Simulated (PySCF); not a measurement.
Input of a response calculation (the driver script's job line, then coordinates in Å):

```
{"job": {"kind": "uv", "xc": "PBE0", "basis": "def2-SVPD", "nstates": 8, "ntriplets": 3}, "charge": 0, "multiplicity": 1}
C     -1.201647     0.212283    -0.287093
C      0.000089    -0.472823     0.369099
B      1.419444     0.149974     0.022248
Cl     1.587175     1.502474    -1.017166
Cl     2.847724    -0.538852     0.697433
H     -1.255058     1.256884     0.008205
H     -1.120003     0.171897    -1.369976
H     -2.125925    -0.278608     0.006921
H     -0.139344    -0.466673     1.454531
H     -0.003574    -1.531902     0.093270
```

Computed with TDDFT PBE0/def2-SVPD, vertical, gas phase, core orbitals frozen in the response in PySCF 2.14.0, density-fitted response routines. Job line and output are in the format of a driver script around the code.

**Question.** Give the output without the SCF cycles.

**Answer.** 
```
converged SCF energy = -1023.7853171307

Static polarisability (au): isotropic 65.030, principal 50.801 68.373 75.916

Singlet excitations
state   eV       nm        f      main configurations
  1   5.9467    208.5   0.00033   H->L 0.98
  2   6.1225    202.5   0.00004   H-1->L 0.99
  3   7.1921    172.4   0.12274   H-2->L 0.95
  4   7.5646    163.9   0.00158   H-4->L 0.98
  5   7.5831    163.5   0.08572   H-3->L 0.97
  6   7.9260    156.4   0.05746   H->L+1 0.96
  7   7.9761    155.4   0.00000   H-5->L 0.98
  8   8.1033    153.0   0.03815   H-1->L+1 0.96

Triplet excitations (Tamm-Dancoff, eV): 5.5095 5.9175 6.2037
```

One conformer (not necessarily the lowest) at the GFN2-xTB geometry, without solvent, vibrations or thermal averaging.

The species is `CCB(Cl)Cl` (ethyldichloroborane).

H and L stand for HOMO and LUMO.

Conformer computed: `[CH3:1][CH2:2][B:3]([Cl:4])[Cl:5]`: C1–C2–B3–Cl4 0°.

The TDDFT PBE0/def2-SVPD run behind this (10 atoms in its input) needed 16 s of wall time on one thread (processor not recorded).
